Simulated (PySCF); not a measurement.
Isomers C$_{5}$H$_{9}$FO$_{2}$Si$_{2}$:

A. `COC(=O)[C@@H]([SiH3])C#C[SiH2]F`
B. `CC(=O)O[Si@H]1[SiH2]C(F)=C1C`
C. SMILES C[SiH2][C@H](F)C#C[SiH2]OC=O

Spectrum 1. $^{1}$H NMR (300 MHz, computed): δ 5.22 (m, 1H), 5.19 (m, 1H), 4.17 (d, 3H), 3.90 (s, 3H), 3.47 (q, 1H). $^{13}$C{$^{1}$H} NMR (computed): δ 178.2 (C), 111.4 (C), 88.9 (C), 54.5 (CH3), 26.2 (CH).

Spectrum 2. $^{1}$H NMR (300 MHz, computed): δ 8.10 (s, 1H), 5.48 (m, 1H), 5.36 (m, 1H), 5.32 (m, 1H), 4.45 (m, 1H), 4.33 (m, 1H), 0.25 (m, 3H). $^{13}$C{$^{1}$H} NMR (computed): δ 164.7 (CH), 113.7 (C), 97.5 (C), 80.4 (CH), -8.6 (CH3).

Spectrum 3. $^{1}$H NMR (300 MHz, computed): δ 5.54 (m, 1H), 4.81 (m, 1H), 4.78 (m, 1H), 2.20 (s, 3H), 2.09 (s, 3H). $^{13}$C{$^{1}$H} NMR (computed): δ 183.8 (C), 180.0 (C), 157.2 (C), 23.4 (CH3), 15.8 (CH3).

Computational details: geometry from GFN2-xTB, NMR shieldings at PBE0/pcSseg-1/GIAO, in PySCF 2.14 (single conformer, equivalent nuclei averaged, non-relativistic Hamiltonian, in vacuum).

References, each an isolated molecule treated in the same way: $^{1}$H (31.72 ppm), $^{13}$C (186.93 ppm) against TMS. Splittings of carbon signals by F and P are missing where no couplings were computed. Where no couplings were computed, multiplicities follow the n + 1 count of equivalent neighbours, and m marks all less simple cases (inequivalent or close neighbours, rings, F or P nearby). Shifts are as computed. Against solution values, carbons near 30 ppm lie about +3 ppm off and those near 130 ppm about +5 ppm. Of 1309 compounds with measured shifts, 239 miss one by over three times the rms of a fit or turn the order of signals round; such compounds aren't used in these exercises.

Question: Which spectrum belongs to which compound?

Answer: 1–A, 2–C, 3–B.

- Spectrum 1 (A): 5 $^{13}$C signals; δC 178.2 is an ester carbonyl carbon; δC 88.9 is an alkyne carbon.
- Spectrum 2 (C): 5 $^{13}$C signals; δC 97.5 is an alkyne carbon; δC 80.4 is a propargylic sp3 CH bonded to F and Si.
- Spectrum 3 (B): 5 $^{13}$C signals; δC 157.2 is a fully substituted alkene carbon; δC 23.4 is a methyl carbon α to a carbonyl.

Cost: 3 timed runs behind this (PBE0/pcSseg-1 NMR shielding; inputs of 19 atoms) took 59 s to 1.9 min of wall time each, on one thread of Arm Neoverse N1 or Arm Neoverse V1. The hosts were shared, so the times are rough.
